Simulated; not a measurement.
Gas-phase electronic energies from the program, PBE0-D4/def2-TZVP geometries. CCSD(T)/CBS adds triple-zeta CCSD(T) − MP2 to the extrapolated MP2 energy (def2 sets, frozen cores). DFT in def2-TZVPP. One conformer a species, not always the lowest.

Reaction (formal exchange of groups at the Si–F bond): `F[Si](F)(O[SiH3])O[SiH3]` + `OC(O)(Cl)Cl` → `F[Si](Cl)(O[SiH3])O[SiH3]` + `OC(O)(F)Cl`

```
  level  ΔE (kJ/mol)
PBE0-D4         12.5
 B2PLYP         22.5
```

Question: What does CCSD(T)/CBS give? (An estimate is asked.)

Answer: The calculation gave: +26.7 kJ/mol. The listed levels differ from it by -14.2, -4.2 kJ/mol.

Largest T1 diagnostic among the species: 0.011.

In def2-TZVPP, CCSD(T) changes the Hartree–Fock value by +11.4 kJ/mol (the triples alone add +1.2 kJ/mol) and MP2 changes it by +16.0 kJ/mol.

CCSD(T)/CBS has its own doubt, a few kJ/mol and more with outer-core shells, so smaller differences from it don't rank the levels.

Wall times of runs on species here: PBE0-D4/def2-TZVP vibrational analysis (2 runs), 1.9 to 2.6 min each. They ran on 2 threads of Arm Neoverse V1. Shared hosts; development build.
